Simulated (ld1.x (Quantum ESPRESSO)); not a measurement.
# uranium: PAW pseudisation with PBE, scalar-relativistic reference atom.

```
Element                 : uranium
Generator               : ld1.x (Quantum ESPRESSO) 7.5
Type                    : PAW
Functional              : PBE
Relativity              : scalar-relativistic
Frozen core             : [Xe] 4f14 5d10
Valence charge          : 14
Reference configuration : 5f3 6s2 6p6 6d1 7s2 7p0
Partial waves           : 6s (bound): rcut 1.85, rcutus 2.00 bohr; 7s (bound): rcut 1.85, rcutus 2.00 bohr; 6p (bound): rcut 2.75, rcutus 3.50 bohr; 7p (bound, empty): rcut 2.75, rcutus 3.50 bohr; 6d (bound): rcut 2.20, rcutus 2.80 bohr; 6d channel at 3.8 Ry: rcut 2.20, rcutus 2.80 bohr; 5f (bound): rcut 1.45, rcutus 1.80 bohr; 5f channel at 1.05 Ry: rcut 1.45, rcutus 1.80 bohr
Local potential         : all-electron potential smoothed inside 1.90 bohr (lloc = -1)
Core correction         : Bessel-smoothed model core inside 1.05 bohr
Augmentation charge     : BESSEL, radius 1.65 bohr
```

Q: Is the overlap operator S = 1 + Σ q|β⟩⟨β| positive definite (Bessel basis up to 400 Ry)?

A: No: its lowest eigenvalue is -0.435, in the p channel, so the generalised eigenproblem breaks down once the basis is large enough.

Test run stopped at test 2 of 7 (negative rho), 1 before it not solved. Not counted: 5f3 6s2 6p6 6d1 7s1 7p0 (pseudo-atom not self-consistent, printed error -97 meV).

The ghost test of this file was not conclusive. Its overlap operator is not positive definite in a basis up to 400 Ry (lowest eigenvalue p -0.44), so the file is unfit for use: the generalised eigenproblem breaks down once the basis is large enough, and its test numbers describe a broken file.

Run time: the run behind this took 2.9 s of wall time on one thread (processor not recorded).
